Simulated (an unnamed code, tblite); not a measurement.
Spin states of Co(C5H4SeMe)(CO)2 (C8H7CoO2Se), formally d⁸, each relaxed with PBE-D4/def2-SVP in the unnamed code. Electronic energies in the gas phase.

The xTB rows come from tblite. Correlated methods freeze 24 core orbitals; core or outer-core shells of Co, Se are correlated, in sets that lack core-valence functions. Single mean-field runs in def2-TZVP are fitted with def2-universal-jkfit.

Singlet geometry:

```xyz
19

Co   -0.653   -0.531    1.326
C     0.036    0.368   -0.398
Se   -0.498    2.091   -1.054
C     0.700    2.094   -2.615
C    -0.572   -0.892   -0.755
C     0.129   -1.902   -0.039
C     1.215   -1.280    0.710
C     1.170    0.115    0.478
H     0.536    3.060   -3.131
H     0.447    1.263   -3.300
H     1.756    2.022   -2.293
H    -1.430   -1.020   -1.425
H    -0.097   -2.975   -0.049
H     1.927   -1.811    1.353
H     1.832    0.884    0.893
C    -1.153   -1.595    2.593
O    -1.482   -2.320    3.442
C    -1.608    0.775    1.931
O    -2.255    1.655    2.332
```

Triplet geometry:

```xyz
19

Co   -0.803    0.364   -1.235
C     0.488   -1.059    0.228
Se    2.359   -1.013    0.524
C     2.449    0.593    1.641
C    -0.132   -1.794   -0.828
C    -1.558   -1.619   -0.720
C    -1.809   -0.736    0.373
C    -0.543   -0.320    0.909
H     3.520    0.748    1.867
H     1.896    0.446    2.587
H     2.059    1.466    1.087
H     0.387   -2.423   -1.563
H    -2.316   -2.114   -1.340
H    -2.792   -0.406    0.728
H    -0.402    0.354    1.761
C    -2.116    1.593   -1.388
O    -2.911    2.439   -1.354
C     0.691    1.344   -1.582
O     1.533    2.137   -1.695
```

Run but left out: HF/def2-TZVP, MP2/def2-TZVP (singlet: restricted singlet, unstable towards broken spin symmetry).

Only these spin states were relaxed.

| level | triplet − singlet (kcal/mol) | lowest of these | remarks |
| --- | --- | --- | --- |
| GFN1-xTB | 37.7 | singlet | – |
| PBE-D4/def2-TZVP | 27.7 | singlet | restricted SCF unstable in HF (singlet) |
| ωB97X-V/def2-TZVP | 16.7 | singlet | restricted SCF unstable in HF (singlet) |
| ωB97M-V/def2-TZVP | 14.3 | singlet | restricted SCF unstable in HF (singlet) |
| RPA@PBE/def2-TZVP | 25.7 | singlet | restricted SCF unstable in HF (singlet) |

(1) Estimate the rows for GFN2-xTB, LDA (SPW92)/def2-TZVP, r2SCAN-D4/def2-TZVP, PBE0-D4/def2-TZVP.

(2) How do the metal–ligand distances follow the spin state?

Answers

(1) 
```
                level  triplet − singlet (kcal/mol)  lowest of these                                  remarks
             GFN2-xTB                          40.0          singlet                                        –
LDA (SPW92)/def2-TZVP                          38.2          singlet  restricted SCF unstable in HF (singlet)
  r2SCAN-D4/def2-TZVP                          20.7          singlet  restricted SCF unstable in HF (singlet)
    PBE0-D4/def2-TZVP                          14.2          singlet  restricted SCF unstable in HF (singlet)
```

The xTB methods have no spin-polarisation term.

(2) 
```
  state  donor atoms  mean metal–ligand distance (Å)  range (Å)  Mulliken spin on the metal (PBE0)
singlet            7                           1.991  1.73–2.11                                  0
triplet            7                           2.140  1.80–2.41                               1.79
```

⟨S²⟩ at PBE0-D4/def2-TZVP: singlet 0.00 (pure 0.00), triplet 2.06 (pure 2.00).

Timing (inputs of 19 atoms), wall time on 2 threads of AMD EPYC 7R13, plus one NVIDIA H100 GPU: PBE-D4/def2-TZVP single point in the unnamed code (2 runs), 3.4 to 6.5 s each on one NVIDIA H100 GPU, with 2 threads; r2SCAN-D4/def2-TZVP single point in the unnamed code (2 runs), 4.5 to 6.5 s each on one NVIDIA H100 GPU, with 2 threads; wB97X-V/def2-TZVP single point in the unnamed code (2 runs), 7 to 7.5 s each on one NVIDIA H100 GPU, with 2 threads; wB97M-V/def2-TZVP single point in the unnamed code (2 runs), 7 to 10 s each on one NVIDIA H100 GPU, with 2 threads; PBE-D4/def2-SVP relaxation in the unnamed code (2 runs), 25 s to 3.3 min each on one NVIDIA H100 GPU, with 2 threads. The hosts and some GPUs were shared, and the unnamed code was a development build.
